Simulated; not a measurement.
Harmonic frequencies (cm⁻¹) at PBE0-D4/def2-TZVP from the program: 179, 214, 280, 316, 411, 498, 585, 649, 755, 821, 929, 989, 1156, 1246, 1400, 2299, 3121, 3819.

Each molecule was computed in one conformer, which needn't be the lowest.

Task: Which molecule is it?
A. `O[C@@H]1S[Si@H]1F`
B. `O[Si]1(F)CS1`
C. `OC1(F)[SiH2]S1`
D. `O[Si@H]1S[C@H]1F`

Result: A.

Wall times of runs on species here: PBE0-D4/def2-TZVP vibrational analysis (4 runs), 2 to 3.1 min each. They ran on 2 threads of various AMD EPYC and Arm Neoverse processors. Shared hosts; development build.
